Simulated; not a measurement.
Species: Ge III. Configuration: [Ne] 3s2 3p5 3d10 4s2 4f1 (not the ground configuration).

All-electron calculation, Dirac Kohn-Sham, BLYP, spin-unpolarised, spherical densities, finite nucleus; open shells are shared between the two j in proportion to 2j + 1; Fermi nuclear charge, rms radius 4.0742 fm. Program: a radial shooting solver on a logarithmic mesh with Libxc functionals.

Energy parts (eV):
total: -56962.867
kinetic: 58174.317
electron-nucleus: -136353.409
Hartree: 23352.479
exchange-correlation: -2136.253

Orbitals (lengths in bohr, moments of r in powers of bohr; r(90%) holds 90 % of the orbital's charge):
[
 {"orbital": "1s1/2", "occ.": "2", "eigenvalue (eV)": "-11007.12", "r(90%)": "0.0840", "<1/r>": "32.39"},
 {"orbital": "2s1/2", "occ.": "2", "eigenvalue (eV)": "-1414.001", "r(90%)": "0.325", "<1/r>": "7.152"},
 {"orbital": "2p1/2", "occ.": "2", "eigenvalue (eV)": "-1263.206", "r(90%)": "0.297", "<1/r>": "7.117"},
 {"orbital": "2p3/2", "occ.": "4", "eigenvalue (eV)": "-1231.244", "r(90%)": "0.301", "<1/r>": "6.922"},
 {"orbital": "3s1/2", "occ.": "2", "eigenvalue (eV)": "-207.8137", "r(90%)": "0.924", "<1/r>": "2.311"},
 {"orbital": "3p1/2", "occ.": "1.66667", "eigenvalue (eV)": "-157.7966", "r(90%)": "0.968", "<1/r>": "2.191"},
 {"orbital": "3p3/2", "occ.": "3.33333", "eigenvalue (eV)": "-153.4026", "r(90%)": "0.984", "<1/r>": "2.144"},
 {"orbital": "3d3/2", "occ.": "4", "eigenvalue (eV)": "-68.0859", "r(90%)": "1.16", "<1/r>": "1.855"},
 {"orbital": "3d5/2", "occ.": "6", "eigenvalue (eV)": "-67.4536", "r(90%)": "1.16", "<1/r>": "1.844"},
 {"orbital": "4s1/2", "occ.": "2", "eigenvalue (eV)": "-38.1654", "r(90%)": "2.62", "<1/r>": "0.7402"},
 {"orbital": "4p1/2", "occ.": "0", "eigenvalue (eV)": "-27.5009", "r(90%)": "3.06", "<1/r>": "0.6358"},
 {"orbital": "4p3/2", "occ.": "0", "eigenvalue (eV)": "-27.0750", "r(90%)": "3.09", "<1/r>": "0.6268"},
 {"orbital": "4d3/2", "occ.": "0", "eigenvalue (eV)": "-13.3603", "r(90%)": "4.69", "<1/r>": "0.4185"},
 {"orbital": "4d5/2", "occ.": "0", "eigenvalue (eV)": "-13.3241", "r(90%)": "4.70", "<1/r>": "0.4174"},
 {"orbital": "5s1/2", "occ.": "0", "eigenvalue (eV)": "-13.1868", "r(90%)": "5.94", "<1/r>": "0.3164"},
 {"orbital": "4f5/2", "occ.": "0.428571", "eigenvalue (eV)": "-6.1259", "r(90%)": "8.22", "<1/r>": "0.2069"},
 {"orbital": "4f7/2", "occ.": "0.571429", "eigenvalue (eV)": "-6.1258", "r(90%)": "8.22", "<1/r>": "0.2069"}
]

The highest occupied level is 4f7/2 at -6.126 eV. The configuration is held as typed, so some empty levels lie below it. Summed over all electrons, <r^2> = 51.95 bohr^2, which gives a Langevin (diamagnetic) susceptibility term of -41.1 x 10^-6 cm^3/mol. The density falls to 0.001 e/bohr^3 at r = 4.00 bohr. The electron density at the nucleus is 3.176e+04 e/bohr^3.

Run time: the calculation behind this took 0.19 s on one thread (processor not recorded).
